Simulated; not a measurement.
An input meant for SnFH3 (SnH3F) (charge 0, singlet; scaled by 0.96).

```yaml
crystal:
  periodic: [false, false, false]
  atoms:
    - {symbol: Sn, position_ang: [-0.000731, 0.001284, -0.124735]}
    - {symbol: F, position_ang: [0.010039, -0.017908, 1.738683]}
    - {symbol: H, position_ang: [1.580896, 0.010209, -0.547064]}
    - {symbol: H, position_ang: [-0.799067, 1.374958, -0.519282]}
    - {symbol: H, position_ang: [-0.791137, -1.368543, -0.547604]}
basis:
  gaussian: {orbitals: def2-mTZVPP}
hamiltonian: {xc: {name: HF}}
correlation: {active_space: {window: {electrons: 6, orbitals: 2}}}
scf: {lower_state_search: light}
output: {forces: true}
```

```sh
$ dft run in.yaml --threads 4 --pin off --events-out ev --progress --plain --max-ram 3916MiB
```

Shortened log:

```
Functional definition: HF
780 factors; integrals over basis functions are off by at most 8.3e-4 eV
mean field evaluation 1: about -8558.1282 eV, gradient 3.1e1 eV
mean field evaluation 2: about -8558.1719 eV, gradient 3.2e1 eV
mean field evaluation 4: about -8559.9433 eV, gradient 1.4e0 eV
mean field evaluation 8: about -8559.9553 eV, gradient 1.9e-5 eV
mean field -8559.95529380 eV, -314.5725549011 hartree, gradient 5.3e-7 eV, S^2 0.000000; 0 other end points of the search recorded, 0 dependent functions left out
reference -8559.95529380 eV, -314.5725549011 hartree; 17, 17 occupied and 58, 58 virtual orbitals, 780 factors
Error: 6 electrons in 2 orbitals form no window around the highest filled level of the reference
```

In this input the active space doesn't fit the electrons. The run stopped with an error.

The calculation behind this (5 atoms in its input) lasted 0.3 s of wall time on 4 threads of Arm Neoverse V2. The host was shared, and the program was a development build.
